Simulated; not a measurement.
Results of a calculation; reference values are marked as such.
Q: Coulomb parameter of the 4f shell of the promethium ion Pm3+ in the model configuration [Xe] 4f2.5 5d1.5, as a second difference U = [E(n + 0.5) + E(n - 0.5) - 2 E(n)] / (0.5)^2 with all orbitals relaxed. "Bare": the charge of the atom changes with n. "Screened": the 5d shell takes up the change at fixed total charge, which measures U(4f,4f) + U(5d,5d) - 2 U(4f,5d). Code: a radial shooting solver on a logarithmic mesh with Libxc functionals. Model: Dirac Kohn-Sham, PBE, spin-unpolarised, spherical densities, point nucleus; open shells are shared between the two j in proportion to 2j + 1. Estimate both.

A: U(bare) = 19.482 eV, U(screened by 5d) = 5.765 eV.

Run times: 5 timed runs behind this took 0.21 to 0.22 s of wall time each (median 0.22 s), on one thread (processor not recorded).
